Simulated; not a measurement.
Reaction (ligand exchange at the Si–C bond): `CC(F)[SiH3]` + `NC(O)(O)F` → `OC(O)(F)N[SiH3]` + `CCF`

Program: an electronic-structure code. Geometries: PBE0-D4/def2-TZVP. ΔE: electronic, gas phase. CBS: MP2 limit from def2 TZ/QZ plus the TZ coupled-cluster correction, frozen cores. DFT in def2-TZVPP. B3LYP here is the variant with VWN-RPA as its local correlation; programs differ in this. Each species was taken in one conformer, which may not be the lowest.

```tsv
level	ΔE (kJ/mol)	difference from CCSD(T)/CBS
PBE-D4	-55.8	11.1
r2SCAN-D4	-63.4	3.5
PBE0-D4	-61.4	5.5
B3LYP-D4	-66.2	0.7
ωB97X-V	-65.4	1.5
ωB97M-V	-65.4	1.5
B2PLYP	-67.9	-1.0
PBE	-54.9	12.0
r2SCAN	-63.0	3.9
PBE0	-60.5	6.4
B3LYP	-64.8	2.1
HF/def2-TZVPP	-77.6	-10.7
MP2/def2-TZVPP	-71.9	-5.0
SCS-MP2/def2-TZVPP	-72.7	-5.8
CCSD/def2-TZVPP	-69.0	-2.1
CCSD(T)/def2-TZVPP	-67.5	-0.6
HF/def2-QZVPP	-78.5	-11.6
MP2/def2-QZVPP	-71.9	-5.0
SCS-MP2/def2-QZVPP	-72.7	-5.8
HF/CBS(def2)	-78.7	-11.8
MP2/CBS(def2)	-71.3	-4.4
CCSD/CBS(def2)	-68.4	-1.5
CCSD(T)/CBS	-66.9	0
```

Largest T1 diagnostic among the species: 0.011.

In def2-TZVPP, CCSD(T) changes the Hartree–Fock value by +10.1 kJ/mol (the triples alone add +1.5 kJ/mol) and MP2 changes it by +5.6 kJ/mol. From PBE to PBE0 (25 % exact exchange), in def2-TZVPP and without D4, ΔE moves by −5.7 kJ/mol.

CCSD(T)/CBS has its own doubt, a few kJ/mol and more with outer-core shells, so smaller differences from it don't rank the levels.

Wall-clock times of runs on species here (8 to 12 atoms): PBE-D4/def2-TZVPP single point (4 runs), 1.6 to 3.7 s each; r2SCAN-D4/def2-TZVPP single point (4 runs), 3 to 7.5 s each; MP2/def2-QZVPP single point (4 runs), 10 to 36 s each; CCSD(T)/def2-TZVPP single point (4 runs), 9.5 s to 7.9 min each. They ran on 2 to 4 threads of AMD EPYC 7B13 or Arm Neoverse V1 (where recorded). Some hosts were shared, so the times are rough. The program was a development build.
